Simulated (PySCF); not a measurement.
## Radial density of Bk²⁺ (berkelium, charge +2)

UHF, [Rn] 5f8 7s1, 7s spin antiparallel (an excited configuration). Computed with PySCF 2.14 in cc-pVDZ-X2C, with scalar relativity by spin-free X2C-1e.

```tsv
r (bohr)	4πr²ρ (e/bohr)	4πr²(ρα − ρβ)
0.0110	135.6	0.0019
0.0185	128.0	0.0049
0.0312	183.3	0.0006
0.0525	171.3	0.0012
0.0883	170.6	0.1600
0.148	149.4	1.0362
0.250	136.6	1.4290
0.420	66.75	0.0663
0.706	42.87	5.0281
1.19	17.56	4.8892
2.00	4.727	0.6739
3.36	0.5393	-0.3734
5.65	0.06695	-0.0666
9.51	0.0002226	-0.0002
```

Densities and radii are taken from the X2C orbitals without a picture-change correction, which distorts them close to the nucleus.

Spin-orbit coupling, absent here, splits the open shell strongly. With the s spin flipped the determinant is a mixture of two multiplicities, not a spectroscopic state.
